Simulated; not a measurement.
Reactions of C₃H₆OSi (`C=C=C(O)[SiH3]`).

Program: an electronic-structure code. Geometries: PBE0-D4/def2-TZVP. ΔE: electronic, gas phase. CCSD(T)/CBS adds triple-zeta CCSD(T) − MP2 to the extrapolated MP2 energy (def2 sets, frozen cores). This one scheme is used for every species. DFT in def2-TZVPP. For Ga, Ge outer-core shells are correlated without core-valence functions, which leaves a few kJ/mol of doubt a bond. Scalar relativity is left out up to krypton. One conformer a species, not always the lowest.

| reaction | ωB97X-V (kcal/mol) | CCSD(T)/CBS(def2) (kcal/mol) |
| --- | --- | --- |
| `C=C=C(O)[SiH3]` + `Cl[BH][GaH2]` → `[SiH3][BH][GaH2]` + `C=C=C(O)Cl` | 40.2 | 41.2 |
| `C=C=C(O)[SiH3]` + `CN[SiH2]Cl` → `CN([SiH3])[SiH2]Cl` + `C=C=CO` | -11.0 | -11.5 |
| `C=C=C(O)[SiH3]` + `CO[SiH2]F` → `F[SiH2]OC[SiH3]` + `C=C=CO` | 4.9 | 5.4 |
| `C=C=C(O)[SiH3]` + H₂ → `C=C=C[SiH3]` + H₂O | -24.8 | -26.9 |
| `C=C=C(O)[SiH3]` → `CC1[SiH2]C1=O` | -2.3 | 0.5 |
| `C=C=C(O)[SiH3]` + `[OH][AlH][CH2]F` → `F[CH2][AlH][O][SiH3]` + `C=C=CO` | -24.7 | -24.5 |
| `C=C=C(O)[SiH3]` → `C#C[SiH2]CO` | -4.0 | -6.8 |
| `C=C=C(O)[SiH3]` + `OBS` → `C=C=C(O)[SiH2]S` + `BO` | 3.6 | 3.0 |
| `C=C=C(O)[SiH3]` + `[OH][Ge][OH]` → `[OH][Ge][O][SiH3]` + `C=C=CO` | -24.5 | -24.6 |
| `C=C=C(O)[SiH3]` → `C#COC[SiH3]` | 23.5 | 24.4 |

Largest T1 diagnostic: 0.016, for `CC1[SiH2]C1=O`.

Wall times of runs on species here (2 to 13 atoms): PBE0-D4/def2-TZVPP single point (22 runs), 0.05 to 5.5 s each; CCSD(T)/def2-TZVPP single point (22 runs), 0.1 s to 4.5 min each. They ran on 2 to 4 threads of various AMD EPYC, Arm Neoverse and Intel Xeon processors (where recorded). Some hosts were shared, so the times are rough. The program was a development build.
